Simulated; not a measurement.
An input meant for Se(CCH)2 (C4H2Se) (charge 0, singlet).

```yaml
crystal:
  periodic: [false, false, false]
  atoms:
    - {symbol: Se, position_ang: [0.000110, 0.030498, -1.616159]}
    - {symbol: C, position_ang: [1.391286, -0.005842, -0.428772]}
    - {symbol: C, position_ang: [2.366041, -0.029319, 0.294330]}
    - {symbol: H, position_ang: [3.224028, -0.050170, 0.941679]}
    - {symbol: C, position_ang: [-1.391237, 0.022030, -0.428451]}
    - {symbol: C, position_ang: [-2.366078, 0.018197, 0.294906]}
    - {symbol: H, position_ang: [-3.224150, 0.014606, 0.942467]}
basis:
  gaussian: {orbitals: aug-cc-pVDZ}
magnetization: {spin_polarized: true, initial_magnetization: 4}
hamiltonian: {xc: {name: HSE06}}
```

```sh
$ dft run in.yaml --threads 4 --pin off --events-out ev --progress --plain --max-ram 3916MiB
```

It prints (some lines left out):

```
Functional definition: HSE06
1505 factors; their error is unknown
237 factors; integrals over basis functions are off by at most 9.0e-7 eV
mean field evaluation 1: about -69476.0123 eV, gradient 6.5e1 eV
mean field evaluation 2: about -69299.2670 eV, gradient 1.7e2 eV
mean field evaluation 4: about -69501.9580 eV, gradient 8.8e0 eV
mean field evaluation 8: about -69502.5457 eV, gradient 1.4e0 eV
mean field evaluation 16: about -69502.7226 eV, gradient 1.2e-2 eV
mean field evaluation 32: about -69501.2464 eV, gradient 9.9e0 eV
mean field evaluation 64: about -69502.3230 eV, gradient 1.2e-1 eV
mean field -69502.93487290 eV, -2554.1857457979 hartree, gradient 1.8e-5 eV, S^2 6.026441; 9 other end points of the search recorded, 0 dependent functions left out
reference -69502.93495249 eV, -2554.1857487225 hartree; 32, 28 occupied and 114, 118 virtual orbitals, 1505 factors
Total energy: -69502.93495249 eV, -2554.1857487225 hartree
```

Q: What is wrong with this run?

A: The spin is set far too high (4 unpaired electrons typed, 0 in the singlet as meant). The run converged. The result belongs to that input, not to the species as meant.

Time and hardware: the calculation behind this (7 atoms in its input) needed 28 s on 4 threads of Arm Neoverse V1. The host was shared with other jobs. The program was a development build.
